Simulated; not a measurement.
# Which isomer of C2H6FGa gives these data?

These gas-phase data were calculated for one isomer of C2H6FGa at PBE0-D3(BJ)/pcseg-1 (harmonic, unscaled wavenumbers; equilibrium rotational constants with average atomic masses):

| Property | Result |
| --- | --- |
| rotational constants | 6.039, 4.542, 2.679 GHz |
| all wavenumbers above 1500 cm⁻¹ | 3186, 3186, 3168, 3167, 3070, 3068 |
| dipole moment | 3.00 D (PBE0/def2-TZVPD) |

Candidates:

(1) `[CH3][Ga]([CH3])[F]`, a singlet
(2) `[CH3][GaH][CH2]F`, a singlet

Problem. Which candidate do the data belong to?

Solution. Candidate (1). No mode falls between 1700 and 2150 cm⁻¹, where the Ga–H stretch of (2) would stand.

The same quantities for all candidates:

|  | rotational constants (GHz) | wavenumbers above 1500 cm⁻¹ | dipole (D) | E above the lowest, PBE0-D3(BJ)/pcseg-1 (kcal/mol) |
| --- | --- | --- | --- | --- |
| (1) | 6.039, 4.542, 2.679 | 3186, 3186, 3168, 3167, 3070, 3068 | 3.00 | 0.0 |
| (2) | 7.811, 2.997, 2.226 | 3183, 3151, 3105, 3061, 3047, 1959 | 1.24 | 51.8 |

Harmonic stretches to hydrogen usually lie a few per cent above observed fundamentals. Each candidate is one conformer. Programs: an electronic-structure code.

Cost: 6 timed runs behind this (inputs of 10 atoms) took 13 s to 7.3 min of wall time each (median 3.5 min), on 2 threads of Intel Xeon at 2.5 GHz (Skylake/Cascade Lake). Launch command: `dft run input.yaml --threads 2 --pin off --max-ram 4350MiB --events-out events.jsonl --progress --plain --runs-dir runs`. The hosts were shared, and the program was a development build.
